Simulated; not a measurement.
A set of 12 reactions (ligand exchange), with CCSD(T)/CBS values in kJ/mol:

| reaction | ΔE |
| --- | --- |
| `OC[SiH2][SeH]` + H–F → `OC[SiH2]F` + H₂Se | -66.9 |
| `C[BH][GeH2][F]` + `[SH][GeH3]` → `CB[S][GeH3]` + `[F][GeH3]` | -102.1 |
| `BCC(N)F` + `C1N[SiH2]1` → `BN1C[SiH2]1` + `CC(N)F` | -143.2 |
| `CO[SiH](O)F` + H₂Se → `CO[SiH](F)[SeH]` + H₂O | 52.9 |
| `F[SiH2][S][AlH2]` + `CO[SiH2]N` → `CO[SiH2]N[SiH2]F` + `[AlH2][SH]` | -5.8 |
| `F[SiH2]N[SiH2][SiH3]` + `OCO` → `OCO[SiH2]F` + `N[SiH2][SiH3]` | -23.4 |
| `[SiH3][SiH2][SiH2][GeH2][SiH2][SiH3]` + `O=CO` → `O=CO[SiH2][SiH3]` + `[SiH3][SiH2][SiH2][GeH3]` | -41.8 |
| `F[SiH2][GeH2][SiH3]` + `C[SiH2]N` → `C[SiH2]N[SiH2]F` + `[SiH3][GeH3]` | -71.5 |
| `[SiH3][SiH2][NH][GeH3]` + H–F → `F[SiH2][SiH3]` + `[NH2][GeH3]` | -64.8 |
| `FBN([SiH3])[SiH3]` + `COB(O)F` → `COB(F)O[SiH3]` + `FBN[SiH3]` | -42.7 |
| `[CH3][Ge]([F])([F])[SiH3]` + `CC#CS` → `CC#CS[SiH3]` + `[CH3][GeH]([F])[F]` | -45.5 |
| `[SiH3]C1N=[C]1[ZnH]` + `N=CO` → `O/C=[N]/[ZnH]` + `[SiH3]C1C=N1` | -1.2 |

Calculated with an electronic-structure code (gas phase, PBE0-D4/def2-TZVP geometries, no zero-point term in ΔE). CCSD(T)/CBS adds triple-zeta CCSD(T) − MP2 to the extrapolated MP2 energy (def2 sets, frozen cores). This one scheme is used for every species. Functionals use def2-TZVPP. B3LYP here is the variant with VWN-RPA as its local correlation; programs differ in this. For Ge, Se outer-core shells are correlated without core-valence functions, which leaves a few kJ/mol of doubt a bond. Scalar relativity is left out up to krypton. One conformer a species, not always the lowest.

(1) Give the mean, mean absolute and largest difference (level minus CCSD(T)/CBS, kJ/mol) for: r2SCAN-D4, PBE0-D4, B3LYP-D4, ωB97X-V, ωB97M-V, B3LYP, HF/def2-TZVPP, MP2/def2-TZVPP, SCS-MP2/def2-TZVPP, HF/def2-QZVPP, MP2/def2-QZVPP, SCS-MP2/def2-QZVPP, HF/CBS(def2), MP2/CBS(def2). (Best estimate.)

The largest T1 diagnostic in the set is 0.017, for `O/C=[N]/[ZnH]` (customary mark 0.02).

CCSD(T)/CBS is a level of theory with its own doubt, and the functionals carry their triple-zeta basis error, so these figures describe this set and don't rank the functionals.

## Answers

(1) The program gave:
| level | mean | mean absolute | largest |
| --- | --- | --- | --- |
| r2SCAN-D4 | -1.1 | 3.7 | -8.7 |
| PBE0-D4 | 3.8 | 5.0 | 15.4 |
| B3LYP-D4 | -1.4 | 3.6 | -8.9 |
| ωB97X-V | -1.0 | 3.1 | -9.2 |
| ωB97M-V | -1.1 | 2.8 | -8.2 |
| B3LYP | -4.1 | 8.6 | -18.7 |
| HF/def2-TZVPP | -9.1 | 14.6 | -33.5 |
| MP2/def2-TZVPP | -2.1 | 3.5 | -10.5 |
| SCS-MP2/def2-TZVPP | -3.9 | 5.3 | -9.6 |
| HF/def2-QZVPP | -10.1 | 15.4 | -36.4 |
| MP2/def2-QZVPP | -2.1 | 3.6 | -10.1 |
| SCS-MP2/def2-QZVPP | -4.0 | 4.9 | -10.4 |
| HF/CBS(def2) | -10.2 | 15.5 | -36.8 |
| MP2/CBS(def2) | -1.5 | 4.0 | -10.0 |

Wall-clock times of runs on species here (2 to 20 atoms): PBE0-D4/def2-TZVPP single point (46 runs), 0.15 to 7.5 s each on 2 to 8 threads, plus one NVIDIA H100 GPU for 2 of the runs; r2SCAN-D4/def2-TZVPP single point (46 runs), 0.45 to 12 s each on 2 to 8 threads, plus one NVIDIA H100 GPU for 2 of the runs; wB97X-V/def2-TZVPP single point (46 runs), 0.4 to 15 s each on 2 to 8 threads, plus one NVIDIA H100 GPU for 2 of the runs; MP2/def2-QZVPP single point (35 runs), 4 to 39 s each on 2 to 8 threads, plus one NVIDIA H100 GPU for 3 of the runs; PBE0-D4/def2-TZVP relaxation (46 runs), 0.76 to 95 s each on 2 to 8 threads, plus one NVIDIA H100 GPU for 5 of the runs; PBE0-D4/def2-TZVP vibrational analysis (31 runs), 0.8 s to 4.2 min each on 2 to 8 threads. They ran on various AMD EPYC, Arm Neoverse and Intel Xeon processors (where recorded). Some hosts and some GPUs were shared, and the program was a development build.
